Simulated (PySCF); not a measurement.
## AcCl: one state, many levels of theory

State: singlet, about 0.1 electrons in the 5f shell (Mulliken). Set-up: PySCF, spin-free X2C with a Gaussian nucleus, basis sets Ac ANO-RCC-VDZP, Cl ANO-RCC-VDZP. De refers to Ac (6d1 7s2) + Cl in their high-spin ground configurations, without counterpoise correction. A positive dipole means Ac(−)Cl(+).

```json
{"Level": "RHF", "Re (Å)": "2.714", "ωe (cm⁻¹)": "284", "De (eV)": "n/a", "μ (D)": "-4.08", "CPU s a point (SCF and correlation, without the integrals)": "0.81"}
{"Level": "RHF-MP2", "Re (Å)": "2.646", "ωe (cm⁻¹)": "305", "De (eV)": "n/a", "μ (D)": "n/a", "CPU s a point (SCF and correlation, without the integrals)": "1.4"}
{"Level": "RHF-SCS-MP2", "Re (Å)": "2.659", "ωe (cm⁻¹)": "301", "De (eV)": "n/a", "μ (D)": "n/a", "CPU s a point (SCF and correlation, without the integrals)": "n/a"}
{"Level": "RHF-CCSD", "Re (Å)": "2.665", "ωe (cm⁻¹)": "300", "De (eV)": "5.14", "μ (D)": "n/a", "CPU s a point (SCF and correlation, without the integrals)": "n/a"}
{"Level": "RHF-CCSD(T)", "Re (Å)": "2.659", "ωe (cm⁻¹)": "302", "De (eV)": "5.20", "μ (D)": "n/a", "CPU s a point (SCF and correlation, without the integrals)": "18"}
{"Level": "PBE", "Re (Å)": "2.634", "ωe (cm⁻¹)": "301", "De (eV)": "5.32", "μ (D)": "-3.50", "CPU s a point (SCF and correlation, without the integrals)": "4.9"}
{"Level": "revPBE", "Re (Å)": "2.648", "ωe (cm⁻¹)": "295", "De (eV)": "5.08", "μ (D)": "-3.57", "CPU s a point (SCF and correlation, without the integrals)": "3.6"}
{"Level": "r²SCAN", "Re (Å)": "2.638", "ωe (cm⁻¹)": "305", "De (eV)": "5.13", "μ (D)": "-3.68", "CPU s a point (SCF and correlation, without the integrals)": "6.7"}
{"Level": "PBE0", "Re (Å)": "2.631", "ωe (cm⁻¹)": "305", "De (eV)": "5.27", "μ (D)": "-3.69", "CPU s a point (SCF and correlation, without the integrals)": "11"}
{"Level": "MN15", "Re (Å)": "2.623", "ωe (cm⁻¹)": "307", "De (eV)": "5.55", "μ (D)": "-3.64", "CPU s a point (SCF and correlation, without the integrals)": "8.1"}
```

(1) Which functional lies closest to RHF-CCSD(T) in De, which farthest, and by how much do they differ from it?

(2) What does the step from GGA to meta-GGA do here, going from PBE to r²SCAN?

(3) What does second-order correlation do here, going from RHF to RHF-MP2?

Correlated steps freeze 39 core orbitals. Correlated levels converge slowly with the basis: in double zeta they bind strong bonds too weakly, by up to about 1 eV, and carry superposition errors of some tenths. Spin–orbit coupling is left out, which matters for elements this heavy, above all for dissociation energies. Where the molecule has an RHF reference, its open-shell atoms are computed with UHF.

The whole job (state search and all levels along the bond) took about 18 min on 2 threads of Arm Neoverse V2 (shared host), peak memory 2.8 GiB.

## Answers

(1) Closest is PBE0 (-2.8 pm in Re, +1.0 % in ωe, +0.07 eV in De against RHF-CCSD(T) in the same basis), farthest MN15 (-3.6 pm in Re, +1.7 % in ωe, +0.35 eV in De). CCSD(T) converges more slowly with the basis than the functionals do and binds too weakly in this one, so the order can change at the basis-set limit.

(2) r²SCAN less PBE: +0.4 pm in Re, +1.3 % in ωe, -0.19 eV in De. 

(3) RHF-MP2 less RHF: -6.8 pm in Re, +7.4 % in ωe. Correlation nearly always deepens the well. The bond shortens, as in weak, metallic or heavy-atom bonds, where dispersion and the correlation of outer-core electrons pull the atoms together.
